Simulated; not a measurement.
# Energy profile

The step: CH₅ClInN ([CH3][In]([NH2])[Cl]) → CH₂ClIn ([CH2][In][Cl]) + NH₃ (still joined by a long In–N bond); bonds formed: N2–H4; bonds broken: C3–H4; bonds weakened to dative contacts: In1–N2 (atoms numbered as in the saddle structure below).

In1  (-0.924, 0.335, 0.775)
N2  (1.285, 0.095, 0.328)
C3  (-0.807, -0.452, -1.188)
H4  (0.615, -0.287, -0.676)
Cl5  (-1.259, 1.195, 2.904)
H6  (1.885, 0.900, 0.183)
H7  (1.842, -0.617, 0.789)
H8  (-1.296, 0.238, -1.886)
H9  (-1.342, -1.408, -1.228)
(Å)

Electronic energies by CCSD(T) at an estimated basis limit (MP2 extrapolated from triple and quadruple zeta, plus CCSD(T) − MP2 in triple zeta), on PBE0-D4/def2-TZVP structures; CH₅ClInN, closed shell; no counterpoise correction. Program: an electronic-structure code. Basis: def2-TZVPP and def2-QZVPP. Cores are frozen in the correlated methods. Filled d shells of the heavier atoms are correlated. Core potentials replace the inner electrons of the atoms past krypton. The def2 sets are not built for correlating such inner shells, so the correlated values are less sure here. Extrapolation: Hartree–Fock as exp(−7.88 √X), correlation as X^−2.97.

**Question.** Give the profile in kcal/mol, counted from the start structure. (An estimate is asked for; the value comes from the calculation.)

**Answer.** The calculation gives:
```csv
point,kcal/mol
start structure,0.00
saddle,60.35
end structure,39.48
"separated: CH₂ClIn (linked as [CH2][In][Cl]; In1, C3, Cl5, H8, H9; singlet) + NH₃ (N2, H4, H6, H7; singlet)",60.08
```

The T1 diagnostic stays at or below 0.018. The restricted Hartree–Fock reference is unstable towards an unrestricted one at one or more of these structures. A large double-excitation amplitude points to some diradical character; no triplet was computed.

For scale, one of the runs: CCSD(T)/def2-TZVPP, 224 basis functions, launched by `dft run in.yaml --threads 4 --pin off --events-out ev --progress --plain --max-ram 9574MiB`. Time: 2.1 min of wall clock on 4 CPU threads of an Arm Neoverse V2; the host was shared. Peak host memory: 3.9 GiB.
